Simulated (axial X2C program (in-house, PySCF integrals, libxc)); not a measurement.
## Which molecule has these constants?

Computed with an in-house all-electron X2C program for linear molecules (integrals from PySCF), spin-free (one-electron X2C) or two-component (2c: spin–orbit coupling with atomic mean-field Coulomb and Gaunt terms, which also bring small scalar terms), in Dyall basis sets with cores contracted in-house; open shells are unrestricted.

A two-component PBE0 calculation in a Dyall 3-zeta basis gave Re = 2.627 Å, ωe = 208.3 cm⁻¹, dipole magnitude 0.44 D, Ω = 1/2.

Problem. Which molecule is it?
A. SiAt
B. GeAt
C. AtC

Solution. B. The others have AtC 2.140 Å and 578.2 cm⁻¹ (Ω = 1/2); SiAt 2.556 Å and 322.5 cm⁻¹ (Ω = 1/2).

Each entry is the lowest single determinant of a limited PBE0 search at one distance. De goes to single-determinant-based atoms at the same level (for ions the charge split of lowest energy) and is withheld (n/a) where an atom does not fit its ground term or J level. Main or longest-lived isotopes. Some light 2c atoms are not at their ground J level, so De misses part of their lowering (0.04 eV or less). The functionals have no current term, which raises determinants with orbital currents.

Run times: 3 timed runs behind this (inputs of 2 atoms) took 7.3 to 28 s of wall time each, on one thread of AMD EPYC 9B45 (Zen 5) or Arm Neoverse V1 (where recorded). Some hosts were shared with other jobs, which can slow a run.
